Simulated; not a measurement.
Species: the beryllium ion Be2+. Configuration: [He]. Calculated with a radial shooting solver on a logarithmic mesh with Libxc functionals: scalar-relativistic Kohn-Sham, SCAN, spin-polarised, spherical densities, finite nucleus; meta-GGA in the generalised Kohn-Sham scheme; Fermi nuclear charge, rms radius 2.519 fm.

Normalised radial functions P(r) = r R(r), r in bohr:

r,1s
0.01587,0.2200
0.01848,0.2534
0.02169,0.2936
0.02525,0.3369
0.02963,0.3885
0.03449,0.4436
0.04015,0.5049
0.04712,0.5762
0.05485,0.6505
0.06386,0.7307
0.07494,0.8207
0.08724,0.9101
0.1016,1.0015
0.1192,1.0968
0.1387,1.1831
0.1628,1.2646
0.1895,1.3282
0.2207,1.3728
0.259,1.3934
0.3015,1.3828
0.3509,1.3394
0.4118,1.2567
0.4794,1.1443
0.5582,1.0039
0.655,0.8350
0.7625,0.6659
0.8948,0.4928
1.042,0.3455
1.213,0.2239
1.423,0.1285
1.657,0.0681

1s: eigenvalue -134.55 eV, 0 radial nodes, <r> = 0.415 bohr, 90 % of the charge inside 0.747 bohr.

Timing: the calculation behind this took 0.1 s on one thread (processor not recorded).
